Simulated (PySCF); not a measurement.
**Removing the step error of a finite difference**

System: Cl$_{2}$OV, charge +1, singlet, geometry from GFN2-xTB (such geometries of metal compounds can be far from the true shape) (the multiplicity is a formal guess), atoms displaced at random by about 0.03 Å a coordinate. Level: PySCF with HF/STO-3G, gradient. Sums are taken with unrounded values, so a last digit can differ.

Central differences of the energy along z of atom 1 gave a gradient component of 0.005830 Eh/bohr at step 0.05 and 0.006124 Eh/bohr at step 0.2 (atomic units).

**Question.** Extrapolate to zero step.

**Answer.** The leading error of a symmetric difference goes as h², so A(h) = A0 + c h². Then c = (0.006124 - (0.005830))/(0.2² - 0.05²) = 0.00784 (atomic units) and A0 = 0.005830 - c × 0.05² = 0.005810 Eh/bohr. The analytic value from the same program and level is 0.005810 Eh/bohr: the smaller step missed it by 0.000020, the extrapolation by 0.000000.
